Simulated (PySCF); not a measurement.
C₄H₉O₃Si, charge -1, singlet, at a GFN2-xTB geometry (a state made from the parent by changing its charge); R2SCAN/STO-3G (PySCF).

Input for PySCF:
```python
from pyscf import gto, scf, dft

mol = gto.M(
    atom='''
C    -1.09221404    2.40855276   -0.02645968
C    -0.15301697    1.59994404    0.43021287
Si    0.13703008   -0.19689365   -0.18910037
O     0.26102181   -0.36262006   -1.71574828
O    -1.05818605   -1.07208823    0.60135141
C    -2.31745515   -0.93698340    0.07599278
O     1.42088682   -0.72376789    0.75464765
C     2.66161359   -0.38939650    0.27825181
H    -1.25678045    3.41863791    0.34415159
H    -1.75236579    2.09878020   -0.82256150
H     0.48734008    1.98220659    1.22392089
H    -2.30756729   -1.05522346   -1.01307164
H    -2.97863322   -1.69472181    0.51391222
H    -2.73345136    0.05790872    0.29257932
H     3.42727571   -0.95585972    0.82254921
H     2.86559691    0.68471595    0.40783614
H     2.74681877   -0.60482528   -0.79190415
''',
    basis='sto-3g',
    charge=-1,
    verbose=4,
)

mf = dft.RKS(mol)
mf.xc = 'r2scan'
mf.diis = False
mf.max_cycle = 100
mf.kernel()
mf.analyze()
```

Task: Predict the main parts of the log of this PySCF run.

Result: 
```
PySCF version 2.14.0

[INPUT] verbose = 4
[INPUT] num. atoms = 17
[INPUT] num. electrons = 72
[INPUT] charge = -1
[INPUT] spin (= nelec alpha-beta = 2S) = 0
[INPUT] symmetry False subgroup None
[INPUT] Mole.unit = angstrom
[INPUT] Symbol           X                Y                Z      unit          X                Y                Z       unit  Magmom
[...]
nuclear repulsion = 484.588438727276
number of shells = 35
number of NR pGTOs = 159
number of NR cGTOs = 53
basis = sto-3g
ecp = {}

******** <class 'pyscf.dft.rks.RKS'> ********
method = RKS
initial guess = minao
damping factor = 0
level_shift factor = 0
DIIS disabled
SCF conv_tol = 1e-09
SCF conv_tol_grad = None
SCF max_cycles = 100
direct_scf = True
direct_scf_tol = 1e-13
XC library pyscf.dft.libxc version 7.1.2
    S. Lehtola, C. Steigemann, M. J. T. Oliveira, and M. A. L. Marques,  SoftwareX 7, 1–5 (2018)
XC functionals = r2scan
    J. W. Furness, A. D. Kaplan, J. Ning, J. P. Perdew, and J. Sun,  J. Phys. Chem. Lett. 11, 8208–8215 (2020)
    J. W. Furness, A. D. Kaplan, J. Ning, J. P. Perdew, and J. Sun,  J. Phys. Chem. Lett. 11, 9248–9248 (2020)
    J. W. Furness, A. D. Kaplan, J. Ning, J. P. Perdew, and J. Sun,  J. Phys. Chem. Lett. 11, 8208–8215 (2020)
    J. W. Furness, A. D. Kaplan, J. Ning, J. P. Perdew, and J. Sun,  J. Phys. Chem. Lett. 11, 9248–9248 (2020)
radial grids:
    Treutler-Ahlrichs [JCP 102, 346 (1995); DOI:10.1063/1.469408] (M4) radial grids

becke partition: Becke, JCP 88, 2547 (1988); DOI:10.1063/1.454033
pruning grids: <function nwchem_prune>
grids dens level: 3
symmetrized grids: False
atomic radii adjust function: <function treutler_atomic_radii_adjust>
small_rho_cutoff = 0
Set gradient conv threshold to 3.16228e-05
Initial guess from minao.
tot grids = 206176
init E= -665.257220113184
[...]
cycle= 1 E= -663.895282373832  delta_E= 1.36  |g|= 0.969  |ddm|= 5.29
[...]
cycle= 2 E= -659.879466941616  delta_E= 4.02  |g|= 3.07  |ddm|= 6.01
[...]
cycle= 3 E= -653.238066106923  delta_E= 6.64  |g|= 3.52  |ddm|= 8.93
[...]
cycle= 4 E= -613.079966574343  delta_E= 40.2  |g|= 5.41  |ddm|= 20.6
[...]
cycle= 5 E= -623.276750940816  delta_E= -10.2  |g|= 2.79  |ddm|= 23.3
[...]
cycle= 6 E= -594.752141922189  delta_E= 28.5  |g|= 5.28  |ddm|=   24
[...]
cycle= 7 E= -610.584300324079  delta_E= -15.8  |g|= 2.58  |ddm|= 25.6
[...]
cycle= 8 E= -579.834387188019  delta_E= 30.7  |g|= 3.35  |ddm|=   26
[...]
cycle= 9 E= -611.911956496263  delta_E= -32.1  |g|= 3.09  |ddm|=   26
[...]
cycle= 10 E= -579.018701499895  delta_E= 32.9  |g|= 2.97  |ddm|= 25.9
[...]
cycle= 11 E= -612.183373720253  delta_E= -33.2  |g|= 3.07  |ddm|= 25.9
[...]
cycle= 12 E= -578.813306197398  delta_E= 33.4  |g|=  2.9  |ddm|= 25.9
[...]
cycle= 13 E= -612.166567120663  delta_E= -33.4  |g|=  3.1  |ddm|= 25.9
[...]
cycle= 14 E= -578.787169599418  delta_E= 33.4  |g|=  2.9  |ddm|= 25.9
[...]
cycle= 15 E= -612.164007865527  delta_E= -33.4  |g|=  3.1  |ddm|= 25.9
[...]
cycle= 16 E= -578.784399721763  delta_E= 33.4  |g|=  2.9  |ddm|= 25.9
[...]
cycle= 17 E= -612.163735831424  delta_E= -33.4  |g|=  3.1  |ddm|= 25.9
[...]
cycle= 18 E= -578.784112469015  delta_E= 33.4  |g|=  2.9  |ddm|= 25.9
[...]
cycle= 19 E= -612.163707645093  delta_E= -33.4  |g|=  3.1  |ddm|= 25.9
[...]
cycle= 20 E= -578.784082745954  delta_E= 33.4  |g|=  2.9  |ddm|= 25.9
[...]
cycle= 21 E= -612.163704729378  delta_E= -33.4  |g|=  3.1  |ddm|= 25.9
[...]
cycle= 22 E= -578.784079671096  delta_E= 33.4  |g|=  2.9  |ddm|= 25.9
[...]
cycle= 23 E= -612.163704427766  delta_E= -33.4  |g|=  3.1  |ddm|= 25.9
[...]
cycle= 24 E= -578.784079353017  delta_E= 33.4  |g|=  2.9  |ddm|= 25.9
[...]
cycle= 25 E= -612.163704396568  delta_E= -33.4  |g|=  3.1  |ddm|= 25.9
[...]
cycle= 26 E= -578.784079320109  delta_E= 33.4  |g|=  2.9  |ddm|= 25.9
[...]
cycle= 27 E= -612.163704393338  delta_E= -33.4  |g|=  3.1  |ddm|= 25.9
[...]
cycle= 28 E= -578.784079316708  delta_E= 33.4  |g|=  2.9  |ddm|= 25.9
[...]
[...]
[...]
cycle= 66 E= -578.784079316315  delta_E= 33.4  |g|=  2.9  |ddm|= 25.9
[...]
cycle= 67 E= -612.163704392963  delta_E= -33.4  |g|=  3.1  |ddm|= 25.9
[...]
cycle= 68 E= -578.784079316316  delta_E= 33.4  |g|=  2.9  |ddm|= 25.9
[...]
cycle= 69 E= -612.163704392963  delta_E= -33.4  |g|=  3.1  |ddm|= 25.9
[...]
cycle= 70 E= -578.784079316315  delta_E= 33.4  |g|=  2.9  |ddm|= 25.9
[...]
cycle= 71 E= -612.163704392964  delta_E= -33.4  |g|=  3.1  |ddm|= 25.9
[...]
cycle= 72 E= -578.784079316315  delta_E= 33.4  |g|=  2.9  |ddm|= 25.9
[...]
cycle= 73 E= -612.163704392963  delta_E= -33.4  |g|=  3.1  |ddm|= 25.9
[...]
cycle= 74 E= -578.784079316316  delta_E= 33.4  |g|=  2.9  |ddm|= 25.9
[...]
cycle= 75 E= -612.163704392963  delta_E= -33.4  |g|=  3.1  |ddm|= 25.9
[...]
cycle= 76 E= -578.784079316313  delta_E= 33.4  |g|=  2.9  |ddm|= 25.9
[...]
cycle= 77 E= -612.163704392963  delta_E= -33.4  |g|=  3.1  |ddm|= 25.9
[...]
cycle= 78 E= -578.784079316315  delta_E= 33.4  |g|=  2.9  |ddm|= 25.9
[...]
cycle= 79 E= -612.163704392963  delta_E= -33.4  |g|=  3.1  |ddm|= 25.9
[...]
cycle= 80 E= -578.784079316315  delta_E= 33.4  |g|=  2.9  |ddm|= 25.9
[...]
cycle= 81 E= -612.163704392962  delta_E= -33.4  |g|=  3.1  |ddm|= 25.9
[...]
cycle= 82 E= -578.784079316315  delta_E= 33.4  |g|=  2.9  |ddm|= 25.9
[...]
cycle= 83 E= -612.163704392963  delta_E= -33.4  |g|=  3.1  |ddm|= 25.9
[...]
cycle= 84 E= -578.784079316314  delta_E= 33.4  |g|=  2.9  |ddm|= 25.9
[...]
cycle= 85 E= -612.163704392963  delta_E= -33.4  |g|=  3.1  |ddm|= 25.9
[...]
cycle= 86 E= -578.784079316315  delta_E= 33.4  |g|=  2.9  |ddm|= 25.9
[...]
cycle= 87 E= -612.163704392963  delta_E= -33.4  |g|=  3.1  |ddm|= 25.9
[...]
cycle= 88 E= -578.784079316315  delta_E= 33.4  |g|=  2.9  |ddm|= 25.9
[...]
cycle= 89 E= -612.163704392963  delta_E= -33.4  |g|=  3.1  |ddm|= 25.9
[...]
cycle= 90 E= -578.784079316315  delta_E= 33.4  |g|=  2.9  |ddm|= 25.9
[...]
cycle= 91 E= -612.163704392963  delta_E= -33.4  |g|=  3.1  |ddm|= 25.9
[...]
cycle= 92 E= -578.784079316315  delta_E= 33.4  |g|=  2.9  |ddm|= 25.9
[...]
cycle= 93 E= -612.163704392963  delta_E= -33.4  |g|=  3.1  |ddm|= 25.9
[...]
cycle= 94 E= -578.784079316314  delta_E= 33.4  |g|=  2.9  |ddm|= 25.9
[...]
cycle= 95 E= -612.163704392963  delta_E= -33.4  |g|=  3.1  |ddm|= 25.9
[...]
cycle= 96 E= -578.784079316316  delta_E= 33.4  |g|=  2.9  |ddm|= 25.9
[...]
cycle= 97 E= -612.163704392962  delta_E= -33.4  |g|=  3.1  |ddm|= 25.9
[...]
cycle= 98 E= -578.784079316316  delta_E= 33.4  |g|=  2.9  |ddm|= 25.9
[...]
cycle= 99 E= -612.163704392962  delta_E= -33.4  |g|=  3.1  |ddm|= 25.9
[...]
cycle= 100 E= -578.784079316315  delta_E= 33.4  |g|=  2.9  |ddm|= 25.9
SCF not converged.
SCF energy = -578.784079316315
**** SCF Summaries ****
Total Energy =                        -578.784079316314660
Nuclear Repulsion Energy =             484.588438727275729
One-electron Energy =                -1840.370779371803337
Two-electron Energy =                  776.998261328212948
Two-electron Coulomb Energy =          852.195749177477182
DFT Exchange-Correlation Energy =      -75.197487849264220
HOMO-LUMO gap [eV] =                    13.635171134686630
**** MO energy ****
[...]
 ** Mulliken pop on meta-lowdin orthogonal AOs  **
 ** Mulliken pop  **
 ** Mulliken atomic charges  **
charge of    0C =     -3.99962
charge of    1C =     -3.98248
charge of    2Si =      1.60433
charge of    3O =      4.29092
charge of    4O =     -1.91033
charge of    5C =     -3.99871
charge of    6O =      5.99547
charge of    7C =      3.99981
charge of    8H =     -0.99999
charge of    9H =     -0.99994
charge of   10H =     -0.99966
charge of   11H =     -0.99963
charge of   12H =     -0.99994
charge of   13H =     -0.99994
charge of   14H =      0.99996
charge of   15H =      0.99988
charge of   16H =      0.99986

WARN: System has nonzero charge -1; the dipole moment is origin-dependent.
Location of origin: [0. 0. 0.]

Dipole moment(X, Y, Z, Debye): 278.64171, -117.95290, -23.15586
```

Convergence was not reached.
